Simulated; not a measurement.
Md, configuration [Rn] 5f12.5 6d0.5 7s2 (fractional occupations, a model configuration).

Calculated with a radial shooting solver on a logarithmic mesh with Libxc functionals: Dirac Kohn-Sham, PBE, spin-unpolarised, spherical densities, finite nucleus; open shells are shared between the two j in proportion to 2j + 1; Fermi nuclear charge, rms radius 5.89 fm (estimated from 0.836 A^(1/3) + 0.57 fm).

Energy parts (hartree):
part                       energy
total                 -35811.0362
kinetic                46423.5727
electron-nucleus      -94837.5084
Hartree                13174.7298
exchange-correlation    -571.8304

Orbitals (lengths in bohr, moments of r in powers of bohr; r(max) is where P^2 peaks):
orbital     occ.  eigenvalue (hartree)    r(max)
1s1/2          2             -5356.826  0.006778
2s1/2          2             -1037.903   0.04183
2p1/2          2             -1005.815   0.02891
2p3/2          4             -779.5037   0.03909
3s1/2          2             -269.5410    0.1188
3p1/2          2             -254.4640    0.1092
3p3/2          4             -201.0603    0.1292
3d3/2          4             -177.3298   0.09855
3d5/2          6             -167.1499    0.1037
4s1/2          2             -72.23930    0.2633
4p1/2          2             -65.16665    0.2583
4p3/2          4             -50.60493    0.2959
4d3/2          4             -39.44710    0.2824
4d5/2          6             -36.87682    0.2927
4f5/2          6             -22.17369    0.2437
4f7/2          8             -21.45541    0.2482
5s1/2          2             -16.69013    0.5346
5p1/2          2             -13.74183    0.5446
5p3/2          4              -9.93871    0.6191
5d3/2          4              -5.62269    0.6537
5d5/2          6              -5.06166    0.6768
6s1/2          2              -2.33838     1.119
6p1/2          2              -1.45388     1.209
6p3/2          4              -0.87025     1.430
5f5/2    5.35714              -0.33278    0.7948
5f7/2    7.14286              -0.25211    0.8119
7s1/2          2              -0.16965     3.076
6d3/2        0.2              -0.04936     2.136
6d5/2        0.3              -0.03110     2.371

The highest occupied level is 6d5/2 at -0.846 eV. The density falls to 0.001 e/bohr^3 at r = 5.05 bohr. The electron density at the nucleus is 1.328e+07 e/bohr^3. Summed over all electrons, <r^2> = 90.63 bohr^2, which gives a Langevin (diamagnetic) susceptibility term of -71.8 x 10^-6 cm^3/mol.

Run on one thread of a shared host, so times are rough (Arm Neoverse V2): 0.21 s of CPU time, 0.21 s wall, 16 iterations on 2440 mesh points.
